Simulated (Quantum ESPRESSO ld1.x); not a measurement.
Results of a calculation; reference values are marked as such.
Problem. The aim is neutral francium in [Rn] 7s1. What will ld1.x (Quantum ESPRESSO 7.5) do with this input?

```
 &input
    zed=87.0,
    iswitch=1,
    rel=0,
    lsd=1,
    dft='PZ',
    config='[Rn] 7s1 7d-1',
    prefix='ld1',
    max_out_wfc=37,
    file_charge='ld1.rho',
 /
```

Solution. Harmless. A negative occupation marks a state as unused; the result equals that of the sound run.

Output (excerpt):

```
     Program LD1 v.7.5 starts

     --------------------------- All-electron run ----------------------------

     atomic number is 87.00
     dft =PZ   lsd =1 sic =0 latt =0  beta=0.20 tr2=1.0E-14
     Exchange-correlation= PZ
                           (   1   1   0   0   0   0   0)
     mesh =2009 r(mesh) =  99.29467 a.u. xmin = -7.00 dx = 0.00800
     1 Ry =  13.60569312 eV

     n l     nl                  e(Ry)          e(Ha)          e(eV)
     1 0     1S 1( 1.00)     -6566.5255     -3283.2628    -89342.1312
     2 0     2S 1( 1.00)     -1123.4590      -561.7295    -15285.4380
     2 1     2P 1( 3.00)     -1084.8266      -542.4133    -14759.8182
     3 0     3S 1( 1.00)      -275.9168      -137.9584     -3754.0395
     3 1     3P 1( 3.00)      -257.2119      -128.6059     -3499.5456
     4 0     4S 1( 1.00)       -65.7192       -32.8596      -894.1547
     4 1     4P 1( 3.00)       -57.2934       -28.6467      -779.5163
     3 2     3D 1( 5.00)      -222.1681      -111.0841     -3022.7511
     5 0     5S 1( 1.00)       -13.0155        -6.5077      -177.0847
     5 1     5P 1( 3.00)        -9.9430        -4.9715      -135.2815
     4 2     4D 1( 5.00)       -41.6220       -20.8110      -566.2968
     6 0     6S 1( 1.00)        -1.6815        -0.8408       -22.8786
     5 2     5D 1( 5.00)        -4.7185        -2.3592       -64.1981
     4 3     4F 1( 7.00)       -20.0984       -10.0492      -273.4527
     6 1     6P 1( 3.00)        -0.9315        -0.4657       -12.6735
     7 0     7S 1( 1.00)        -0.1630        -0.0815        -2.2184
     1 0     1S 2( 1.00)     -6566.5253     -3283.2627    -89342.1285
     2 0     2S 2( 1.00)     -1123.4589      -561.7294    -15285.4364
     2 1     2P 2( 3.00)     -1084.8265      -542.4133    -14759.8167
     3 0     3S 2( 1.00)      -275.9167      -137.9583     -3754.0379
     3 1     3P 2( 3.00)      -257.2117      -128.6059     -3499.5440
     4 0     4S 2( 1.00)       -65.7190       -32.8595      -894.1519
     4 1     4P 2( 3.00)       -57.2932       -28.6466      -779.5135
     3 2     3D 2( 5.00)      -222.1680      -111.0840     -3022.7496
     5 0     5S 2( 1.00)       -13.0150        -6.5075      -177.0777
     5 1     5P 2( 3.00)        -9.9424        -4.9712      -135.2736
     4 2     4D 2( 5.00)       -41.6218       -20.8109      -566.2939
     6 0     6S 2( 1.00)        -1.6794        -0.8397       -22.8489
     5 2     5D 2( 5.00)        -4.7177        -2.3588       -64.1869
     4 3     4F 2( 7.00)       -20.0982       -10.0491      -273.4498
     6 1     6P 2( 3.00)        -0.9274        -0.4637       -12.6178
     7 0     7S 2( 0.00)        -0.1293        -0.0646        -1.7586

     final scf error:  8.7E-15 reached in  45 iterations

     Etot =  -44940.596372 Ry,  -22470.298186 Ha, -611447.963002 eV
     Total magnetization:    1.00 Bohr mag.

     Ekin =   44927.219308 Ry,   22463.609654 Ha,  611265.958773 eV
     Encl = -106765.143395 Ry,  -53382.571697 Ha,-1452613.777262 eV
     Eh   =   17674.831106 Ry,    8837.415553 Ha,  240478.328030 eV
     Exc  =    -777.503391 Ry,    -388.751696 Ha,  -10578.472542 eV
```

Run on one thread of a shared host, so times are rough (Intel(R) Xeon(R) Processor @ 2.60GHz): 0.64 s of CPU time, 1.4 s wall, 45 iterations on 2009 mesh points, peak memory 30 MiB.
